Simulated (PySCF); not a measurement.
Isomers of C10H14O, from PySCF, PBE0-D3(BJ)/def2-SVP geometry optimisation, gas phase. One conformer each, no zero-point energy, no frequencies.

Problem. Which isomer lies lower at this level?
A. `O=C1[C@H]2C[C@@H]3C[C@@H](C[C@H]1C3)C2`: A = 1701, B = 1231, C = 1228 MHz, dipole 3.18 D
B. `[CH3:1][C:2]1([CH3:3])[C@@H:4]2[CH2:5][CH:6]=[C:7]([CH:8]=[O:9])[C@H:10]1[CH2:11]2` with C6–C7–C8–O9 -177° (myrtenal): A = 1671, B = 973.4, C = 844.1 MHz, dipole 3.49 D

Solution. A. That is `O=C1[C@H]2C[C@@H]3C[C@@H](C[C@H]1C3)C2`, 50.5 kcal/mol below the other.

```tsv
SMILES	mapped SMILES	E (Eh)	relative (kcal/mol)	relative (kJ/mol)	dipole (D)
O=C1[C@H]2C[C@@H]3C[C@@H](C[C@H]1C3)C2	[O:1]=[C:2]1[C@H:3]2[CH2:4][C@@H:5]3[CH2:6][C@@H:7]([CH2:8][C@H:9]1[CH2:10]3)[CH2:11]2	-463.90312	0.0	0.0	3.18
CC1(C)[C@@H]2CC=C(C=O)[C@H]1C2	[CH3:1][C:2]1([CH3:3])[C@@H:4]2[CH2:5][CH:6]=[C:7]([CH:8]=[O:9])[C@H:10]1[CH2:11]2	-463.82270	50.5	211.1	3.49
```

As drawn, the higher has a four-membered ring, a C=C bond outside aromatic rings and a quaternary carbon, which the lower lacks.

Run times: of two timed runs behind this (PBE0-D3(BJ)/def2-SVP geometry optimisation; inputs of 25 atoms), the shorter took 73 s of wall time and the longer 4.4 min, on 1 to 2 threads of AMD EPYC 9R45 or Intel Xeon Platinum 8488C. The hosts were shared with other jobs.
